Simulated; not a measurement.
`F[SiH]([SiH3])C[SiH3]` + `N[SiH](N)Cl` → `N[SiH](Cl)N[SiH3]` + `C[SiH](F)[SiH3]`  (ligand exchange at the Si–C bond)

Computed with an electronic-structure code on PBE0-D4/def2-TZVP structures; ΔE is electronic, products minus reactants. CBS: MP2 limit from def2 TZ/QZ plus the TZ coupled-cluster correction, frozen cores. Functionals use def2-TZVPP. B3LYP here is the variant with VWN-RPA as its local correlation; programs differ in this. One conformer a species, not always the lowest.

```json
{"level": "PBE-D4", "ΔE (kJ/mol)": "-41.9", "difference from CCSD(T)/CBS": "7.1"}
{"level": "r2SCAN-D4", "ΔE (kJ/mol)": "-47.6", "difference from CCSD(T)/CBS": "1.4"}
{"level": "PBE0-D4", "ΔE (kJ/mol)": "-44.0", "difference from CCSD(T)/CBS": "5.0"}
{"level": "B3LYP-D4", "ΔE (kJ/mol)": "-51.0", "difference from CCSD(T)/CBS": "-2.0"}
{"level": "ωB97X-V", "ΔE (kJ/mol)": "-48.6", "difference from CCSD(T)/CBS": "0.4"}
{"level": "ωB97M-V", "ΔE (kJ/mol)": "-48.4", "difference from CCSD(T)/CBS": "0.6"}
{"level": "B2PLYP", "ΔE (kJ/mol)": "-52.2", "difference from CCSD(T)/CBS": "-3.2"}
{"level": "PBE", "ΔE (kJ/mol)": "-42.4", "difference from CCSD(T)/CBS": "6.6"}
{"level": "r2SCAN", "ΔE (kJ/mol)": "-47.8", "difference from CCSD(T)/CBS": "1.2"}
{"level": "PBE0", "ΔE (kJ/mol)": "-44.5", "difference from CCSD(T)/CBS": "4.5"}
{"level": "B3LYP", "ΔE (kJ/mol)": "-51.8", "difference from CCSD(T)/CBS": "-2.8"}
{"level": "HF/def2-TZVPP", "ΔE (kJ/mol)": "-60.2", "difference from CCSD(T)/CBS": "-11.2"}
{"level": "MP2/def2-TZVPP", "ΔE (kJ/mol)": "-50.9", "difference from CCSD(T)/CBS": "-1.9"}
{"level": "SCS-MP2/def2-TZVPP", "ΔE (kJ/mol)": "-53.4", "difference from CCSD(T)/CBS": "-4.4"}
{"level": "CCSD/def2-TZVPP", "ΔE (kJ/mol)": "-50.9", "difference from CCSD(T)/CBS": "-1.9"}
{"level": "CCSD(T)/def2-TZVPP", "ΔE (kJ/mol)": "-49.6", "difference from CCSD(T)/CBS": "-0.6"}
{"level": "HF/def2-QZVPP", "ΔE (kJ/mol)": "-60.8", "difference from CCSD(T)/CBS": "-11.8"}
{"level": "MP2/def2-QZVPP", "ΔE (kJ/mol)": "-50.7", "difference from CCSD(T)/CBS": "-1.7"}
{"level": "SCS-MP2/def2-QZVPP", "ΔE (kJ/mol)": "-53.3", "difference from CCSD(T)/CBS": "-4.3"}
{"level": "HF/CBS(def2)", "ΔE (kJ/mol)": "-60.9", "difference from CCSD(T)/CBS": "-11.9"}
{"level": "MP2/CBS(def2)", "ΔE (kJ/mol)": "-50.3", "difference from CCSD(T)/CBS": "-1.3"}
{"level": "CCSD/CBS(def2)", "ΔE (kJ/mol)": "-50.4", "difference from CCSD(T)/CBS": "-1.4"}
{"level": "CCSD(T)/CBS", "ΔE (kJ/mol)": "-49.0", "difference from CCSD(T)/CBS": "0"}
```

Largest T1 diagnostic among the species: 0.012.

In def2-TZVPP, CCSD(T) changes the Hartree–Fock value by +10.6 kJ/mol (the triples alone add +1.3 kJ/mol) and MP2 changes it by +9.3 kJ/mol.

CCSD(T)/CBS has its own doubt, a few kJ/mol and more with outer-core shells, so smaller differences from it don't rank the levels.

Wall times of runs on species here (9 to 14 atoms): PBE-D4/def2-TZVPP single point (4 runs), 2 to 3.6 s each on 2 to 4 threads, plus one NVIDIA H100 GPU for one of the runs; r2SCAN-D4/def2-TZVPP single point (4 runs), 2.6 to 7.5 s each on 2 to 4 threads, plus one NVIDIA H100 GPU for one of the runs; wB97X-V/def2-TZVPP single point (4 runs), 4.3 to 12 s each on 2 to 4 threads, plus one NVIDIA H100 GPU for one of the runs; wB97M-V/def2-TZVPP single point (4 runs), 6.5 to 17 s each on 2 to 4 threads, plus one NVIDIA H100 GPU for one of the runs; PBE0-D4/def2-TZVP relaxation (4 runs), 16 to 90 s each on 2 to 4 threads, plus one NVIDIA H100 GPU for one of the runs; PBE0-D4/def2-TZVP vibrational analysis (2 runs), 1.7 to 2.4 min each on 2 to 4 threads. They ran on various AMD EPYC and Intel Xeon processors (where recorded). Some hosts and some GPUs were shared with other jobs. The program was a development build.
